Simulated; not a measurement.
Basis-set extrapolation for `C=C[Si](N)(O)Cl` (PBE0-D4/def2-TZVP geometry, frozen core). Multiplicity 1, RHF reference.

```tsv
	def2-TZVPP	def2-QZVPP
HF	-957.227629	-957.259612
MP2 correlation	-1.079360	-1.164915
CCSD(T) correlation	-1.172566	not run
```

Energies in hartree. Use E(X) = E(∞) + A·exp(−7.88·√X) for Hartree–Fock and E(X) = E(∞) + B·X^(−2.97) for correlation, with X = 3 and 4, and add CCSD(T) minus MP2 of the smaller set to the MP2 limit.

Problem. What is the CCSD(T) energy at the basis-set limit?

Solution. HF limit: -957.259612 + (-0.031983) × 0.13774 = -957.26402. MP2 limit: -1.164915 + (-0.085555) × 0.74074 = -1.22829. Higher-order term: -1.172566 − (-1.079360) = -0.09321. Total: -958.58552 hartree, 486.6 kJ/mol below CCSD(T)/def2-TZVPP.

Wall-clock time of a run on this molecule: PBE0-D4/def2-TZVP relaxation, 20 s. It ran on one NVIDIA H100 GPU, with 2 threads of AMD EPYC 7R13. Shared host and GPU; development build.
